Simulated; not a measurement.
`CCOCC` + `C[NH][GaH2]` → `C[N](C)[GaH2]` + `CCOC` at 600 K and 1 bar (substitution at a C–C bond).

Calculated with an electronic-structure code (gas phase, PBE0-D4/def2-TZVP geometries, no zero-point term in ΔE). CBS: MP2 limit from def2 TZ/QZ plus the TZ coupled-cluster correction, frozen cores. For Ga outer-core shells are correlated without core-valence functions, which leaves a few kJ/mol of doubt a bond. Scalar relativity is left out up to krypton. One conformer a species, not always the lowest.

```csv
species,CCSD(T)/CBS energy (Eh),H − E (kJ/mol),S (J/(mol·K))
`CCOCC`,-233.39238,423.2,433.8
`C[NH][GaH2]`,-2020.30020,225.6,374.6
`C[N](C)[GaH2]`,-2059.55128,310.9,414.6
`CCOC`,-194.12862,335.8,379.3
```

H − E and S are ideal-gas, rigid-rotor, harmonic terms from PBE0-D4/def2-TZVP, for one conformer and one mirror image of each species. 1 Eh = 2625.50 kJ/mol, R = 8.31446 J/(mol·K).

**Question.** By hand: ΔE, ΔH, ΔS and ΔG.

**Answer.** ΔE = (-2059.55128) + (-194.12862) − (-233.39238) − (-2020.30020) = 0.01268 Eh = 33.3 kJ/mol. Δ(H − E) = 310.9 + 335.8 − 423.2 − 225.6 = -2.1, so ΔH = 31.2 kJ/mol. ΔS = 414.6 + 379.3 − 433.8 − 374.6 = -14.5 J/(mol·K). ΔG = 31.2 − 600 × (-14.5)/1000 = 39.9 kJ/mol.

**Question.** By hand: the equilibrium constant, and the temperature at which ΔG would vanish if ΔH and ΔS stayed fixed.

**Answer.** log₁₀ K = −ΔG/(RT ln 10) = -3.5. ΔH and −TΔS have one sign here, so there is no such temperature.

The number of gas molecules stays the same, so ΔS is small and ΔH decides. A doubt of 5 kJ/mol in ΔE shifts log₁₀ K by 0.4 here. Other conformers and mirror images would add mixing entropy, several J/(mol·K) or more a flexible species. Modes under 60 cm⁻¹, often nearly free rotors, make the harmonic entropy too high. These are equilibria of isolated gas molecules and say nothing of rates. Largest T1 diagnostic: 0.015 (customary marks: 0.02 for closed shells, 0.045 for open ones).

Wall-clock times of runs on species here (9 to 15 atoms): PBE0-D4/def2-TZVP relaxation (4 runs), 15 to 31 s each; PBE0-D4/def2-TZVP vibrational analysis (4 runs), 68 s to 5.2 min each. They ran on 2 to 4 threads of Arm Neoverse V1 or Intel Xeon 6975P-C (where recorded). Some hosts were shared with other jobs. The program was a development build.
